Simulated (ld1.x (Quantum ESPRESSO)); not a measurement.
Scattering properties, TM potential for uranium

* Element: U (Z = 92)
* Generator: ld1.x (Quantum ESPRESSO) 7.5
* Type: norm-conserving Troullier–Martins (Kleinman–Bylander form)
* Functional: PBEsol
* Relativity: scalar-relativistic
* Frozen core: [Xe] 4f14 5d10
* Valence charge: 14
* Reference configuration: 5f3 6s2 6p6 6d1 7s2 7p0
* Partial waves: 6s (bound): rc 1.50 bohr; 6p (bound): rc 3.10 bohr; 6d (bound): rc 3.65 bohr; 5f (bound): rc 1.75 bohr
* Local potential: all-electron potential smoothed inside 1.95 bohr (lloc = -1)
* Core correction: a·sin(br)/r model core, default radius (core density twice the valence density)

Occupied shells without a wave of their own: 7s. They enter only through the test configuration that unscreens the potential, and ld1.x also counts them in the model core charge.

The phase is arctan(r·u′/u) with u = r·R(r), unwrapped; energies in Ry, scanned from -6 to 5 Ry. A pole is an energy at which the radial function vanishes at the test radius. The pseudo phase is shifted by a multiple of π to meet the all-electron one at the reference energy, and phase errors are pseudo minus all-electron; the curves can meet again beyond the range given. Levels narrower than the energy grid can be missing from the lists of poles.

```csv
channel,radius (bohr),reference energy (Ry),"poles, all-electron","poles, pseudo",unbroken range about the reference energy with phases within 0.05 rad,phase error 1 Ry above the reference energy (rad)
s,3.94,-3.52,"-3.52, 0.59, 4.79","-3.52, 0.51, 2.15",below -0.5,-0.000
p,3.94,-1.71,"-1.68, 1.60","-1.68, 1.18, 3.39",below -0.2,-0.005
d,3.94,-0.17,"0.17, 3.27","0.17, 2.90",below 1.1,-0.012
f,3.94,-0.25,"-0.22, 2.13","-0.22, 2.17",below 3.3,+0.014
```

ld1.x takes every shell without a wave as core, so the model core holds the 7s electrons as well and exchange and correlation see them twice. This cancels in the reference configuration, but the file is broken for other ones, and its errors say nothing about a proper core correction.

Phases in the p channel:

```tsv
E (Ry)	all-electron	pseudo
-6.00	1.463	1.463
-5.74	1.461	1.461
-5.48	1.458	1.458
-5.22	1.455	1.455
-4.96	1.451	1.451
-4.70	1.448	1.448
-4.44	1.444	1.444
-4.18	1.439	1.439
-3.92	1.434	1.434
-3.66	1.429	1.429
-3.40	1.422	1.422
-3.14	1.415	1.415
-2.88	1.406	1.406
-2.62	1.394	1.394
-2.36	1.379	1.379
-2.10	1.354	1.354
-1.84	1.258	1.257
-1.58	-1.710	-1.710
-1.32	-1.781	-1.782
-1.06	-1.823	-1.825
-0.80	-1.874	-1.878
-0.54	-1.952	-1.961
-0.28	-2.096	-2.126
-0.02	-2.453	-2.587
0.24	-3.425	-3.748
0.50	-4.197	-4.355
0.76	-4.464	-4.560
1.02	-4.583	-4.665
1.28	-4.653	-4.739
1.54	-4.702	-4.812
1.80	-4.741	-4.918
2.06	-4.777	-5.216
2.32	-4.815	-6.960
2.58	-4.859	-7.604
2.84	-4.921	-7.741
3.10	-5.024	-7.806
3.36	-5.255	-7.849
3.62	-6.029	-7.885
3.88	-7.153	-7.920
4.14	-7.506	-7.959
4.40	-7.639	-8.013
4.66	-7.708	-8.102
4.92	-7.751	-8.309
```

The calculation behind this took 2.1 s (wall time) on one thread (processor not recorded).
